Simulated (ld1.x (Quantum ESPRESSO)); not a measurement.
**fermium: PAW pseudisation with PW91, scalar-relativistic reference atom.**

- Element: Fm
- Generator: ld1.x (Quantum ESPRESSO) 7.5
- Type: PAW
- Functional: PW91
- Relativity: scalar-relativistic
- Frozen core: [Xe] 4f14 5d10
- Valence charge: 22
- Reference configuration: 5f12 6s2 6p6 6d0 7s2 7p0
- Partial waves: 6s (bound): rcut 2.10, rcutus 2.25 bohr; 7s (bound): rcut 2.10, rcutus 2.25 bohr; 6p (bound): rcut 2.10, rcutus 2.15 bohr; 7p (bound, empty): rcut 2.10, rcutus 2.15 bohr; 6d (bound, empty): rcut 3.00, rcutus 3.55 bohr; 6d channel at 0.4 Ry: rcut 3.00, rcutus 3.55 bohr; 5f (bound): rcut 1.35, rcutus 1.55 bohr; 5f channel at 3.15 Ry: rcut 1.35, rcutus 1.55 bohr
- Local potential: all-electron potential smoothed inside 1.65 bohr (lloc = -1)
- Core correction: Bessel-smoothed model core inside 1.10 bohr
- Augmentation charge: BG, radius 1.35 bohr

Does the generator finish with these settings?

Yes, a potential is produced and its reference levels are reproduced.

Estimate the cutoffs (Ry, on a coarse ladder) from which the occupation-weighted sum of valence levels, in a spherical-Bessel basis at the reference potential, stays within 10 and 1 mRy of its value at 400 Ry.

80 Ry and 140 Ry.

What does a ghost test show?

Ghost state, extra bound levels that the all-electron valence spectrum of the same l lacks: d at -30.8 eV. A true bound ghost makes a file unfit for plane-wave use.

Is the overlap operator S = 1 + Σ q|β⟩⟨β| positive definite (Bessel basis up to 400 Ry)?

Yes: its lowest eigenvalue is 0.03 (s channel).

Which valence shell sets the plane-wave cutoff?

5f: its level needs 80 Ry to come within 1 mRy, against 18 Ry for 7s.

Its largest configuration-test error is -47 meV (5f12 6s2 6p6 6d0 7s1 7p0). Test run stopped at test 2 of 7 (negative rho).

Run time: the calculation behind this needed 4.2 s of wall time on one thread (processor not recorded).
